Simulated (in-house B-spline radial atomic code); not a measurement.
Whole-atom quantities along the 75-electron series, configuration [Xe] 4f14 5d7. Computed with an all-electron radial atomic-structure program (B-spline basis): non-relativistic Hartree-Fock, average of the configuration, point nuclei.

For ions that NIST doesn't list, the configuration is carried over from the isoelectronic series.

This level leaves out relativity, spin-orbit splitting included, which matters for heavy ions.

```json
{"ion": "Bk22+", "Z": "97", "E/Z² (Eh)": "-3.0751", "Σ<r²> (bohr²)": "12.449", "n(0)/Z³ (bohr⁻³)": "0.72298", "Lamb diamagnetic shielding (ppm)": "12301.8", "repulsion over attraction": "0.13921"}
{"ion": "Cf23+", "Z": "98", "E/Z² (Eh)": "-3.0852", "Σ<r²> (bohr²)": "11.971", "n(0)/Z³ (bohr⁻³)": "0.72324", "Lamb diamagnetic shielding (ppm)": "12455.1", "repulsion over attraction": "0.1382"}
{"ion": "Es24+", "Z": "99", "E/Z² (Eh)": "-3.0953", "Σ<r²> (bohr²)": "11.522", "n(0)/Z³ (bohr⁻³)": "0.7235", "Lamb diamagnetic shielding (ppm)": "12608.4", "repulsion over attraction": "0.1372"}
{"ion": "Fm25+", "Z": "100", "E/Z² (Eh)": "-3.1051", "Σ<r²> (bohr²)": "11.099", "n(0)/Z³ (bohr⁻³)": "0.72375", "Lamb diamagnetic shielding (ppm)": "12761.7", "repulsion over attraction": "0.1362"}
{"ion": "Md26+", "Z": "101", "E/Z² (Eh)": "-3.1149", "Σ<r²> (bohr²)": "10.702", "n(0)/Z³ (bohr⁻³)": "0.724", "Lamb diamagnetic shielding (ppm)": "12914.9", "repulsion over attraction": "0.13522"}
{"ion": "No27+", "Z": "102", "E/Z² (Eh)": "-3.1244", "Σ<r²> (bohr²)": "10.326", "n(0)/Z³ (bohr⁻³)": "0.72425", "Lamb diamagnetic shielding (ppm)": "13068.1", "repulsion over attraction": "0.13424"}
{"ion": "Lr28+", "Z": "103", "E/Z² (Eh)": "-3.1339", "Σ<r²> (bohr²)": "9.9718", "n(0)/Z³ (bohr⁻³)": "0.72449", "Lamb diamagnetic shielding (ppm)": "13221.3", "repulsion over attraction": "0.13328"}
{"ion": "Rf29+", "Z": "104", "E/Z² (Eh)": "-3.1431", "Σ<r²> (bohr²)": "9.6363", "n(0)/Z³ (bohr⁻³)": "0.72473", "Lamb diamagnetic shielding (ppm)": "13374.5", "repulsion over attraction": "0.13232"}
{"ion": "Db30+", "Z": "105", "E/Z² (Eh)": "-3.1523", "Σ<r²> (bohr²)": "9.3185", "n(0)/Z³ (bohr⁻³)": "0.72496", "Lamb diamagnetic shielding (ppm)": "13527.6", "repulsion over attraction": "0.13137"}
{"ion": "Sg31+", "Z": "106", "E/Z² (Eh)": "-3.1613", "Σ<r²> (bohr²)": "9.0171", "n(0)/Z³ (bohr⁻³)": "0.7252", "Lamb diamagnetic shielding (ppm)": "13680.7", "repulsion over attraction": "0.13043"}
{"ion": "Bh32+", "Z": "107", "E/Z² (Eh)": "-3.1702", "Σ<r²> (bohr²)": "8.7309", "n(0)/Z³ (bohr⁻³)": "0.72542", "Lamb diamagnetic shielding (ppm)": "13833.8", "repulsion over attraction": "0.12951"}
{"ion": "Hs33+", "Z": "108", "E/Z² (Eh)": "-3.1789", "Σ<r²> (bohr²)": "8.4588", "n(0)/Z³ (bohr⁻³)": "0.72565", "Lamb diamagnetic shielding (ppm)": "13986.9", "repulsion over attraction": "0.12859"}
{"ion": "Mt34+", "Z": "109", "E/Z² (Eh)": "?", "Σ<r²> (bohr²)": "?", "n(0)/Z³ (bohr⁻³)": "?", "Lamb diamagnetic shielding (ppm)": "?", "repulsion over attraction": "?"}
{"ion": "Ds35+", "Z": "110", "E/Z² (Eh)": "-3.1961", "Σ<r²> (bohr²)": "7.9533", "n(0)/Z³ (bohr⁻³)": "0.72609", "Lamb diamagnetic shielding (ppm)": "14293", "repulsion over attraction": "0.12678"}
{"ion": "Rg36+", "Z": "111", "E/Z² (Eh)": "-3.2044", "Σ<r²> (bohr²)": "7.7181", "n(0)/Z³ (bohr⁻³)": "0.7263", "Lamb diamagnetic shielding (ppm)": "14446", "repulsion over attraction": "0.12589"}
{"ion": "Cn37+", "Z": "112", "E/Z² (Eh)": "?", "Σ<r²> (bohr²)": "?", "n(0)/Z³ (bohr⁻³)": "?", "Lamb diamagnetic shielding (ppm)": "?", "repulsion over attraction": "?"}
{"ion": "Fl39+", "Z": "114", "E/Z² (Eh)": "-3.2288", "Σ<r²> (bohr²)": "7.0747", "n(0)/Z³ (bohr⁻³)": "0.72693", "Lamb diamagnetic shielding (ppm)": "14905", "repulsion over attraction": "0.12328"}
{"ion": "Mc40+", "Z": "115", "E/Z² (Eh)": "?", "Σ<r²> (bohr²)": "?", "n(0)/Z³ (bohr⁻³)": "?", "Lamb diamagnetic shielding (ppm)": "?", "repulsion over attraction": "?"}
{"ion": "Lv41+", "Z": "116", "E/Z² (Eh)": "-3.2446", "Σ<r²> (bohr²)": "6.6911", "n(0)/Z³ (bohr⁻³)": "0.72734", "Lamb diamagnetic shielding (ppm)": "15210.9", "repulsion over attraction": "0.12159"}
{"ion": "Ts42+", "Z": "117", "E/Z² (Eh)": "-3.2522", "Σ<r²> (bohr²)": "6.5114", "n(0)/Z³ (bohr⁻³)": "0.72753", "Lamb diamagnetic shielding (ppm)": "15363.8", "repulsion over attraction": "0.12076"}
{"ion": "Og43+", "Z": "118", "E/Z² (Eh)": "-3.2598", "Σ<r²> (bohr²)": "6.3391", "n(0)/Z³ (bohr⁻³)": "0.72773", "Lamb diamagnetic shielding (ppm)": "15516.8", "repulsion over attraction": "0.11994"}
```

Question: Fill in the row of Mt34+.

Answer: E/Z² (Eh): -3.1876; Σ<r²> (bohr²): 8.1999; n(0)/Z³ (bohr⁻³): 0.72587; Lamb diamagnetic shielding (ppm): 14139.9; repulsion over attraction: 0.12768.

Question: Fill in the row of Cn37+.

Answer: E/Z² (Eh): -3.2127; Σ<r²> (bohr²): 7.4938; n(0)/Z³ (bohr⁻³): 0.72652; Lamb diamagnetic shielding (ppm): 14599; repulsion over attraction: 0.12501.

Question: Fill in the row of Mc40+.

Answer: E/Z² (Eh): -3.2368; Σ<r²> (bohr²): 6.8787; n(0)/Z³ (bohr⁻³): 0.72713; Lamb diamagnetic shielding (ppm): 15057.9; repulsion over attraction: 0.12243.

Question: With what power of Z does the column «Σ<r²> (bohr²)» change over this range?

Answer: A fit of the logarithm of its size against log Z from Z = 97 to 118 has slope -3.43. Unscreened non-relativistic hydrogenic orbitals would give -2.

Time and hardware: 21 timed runs behind this needed 0.07 to 0.18 s of wall time each (median 0.11 s), on one thread (processor not recorded).
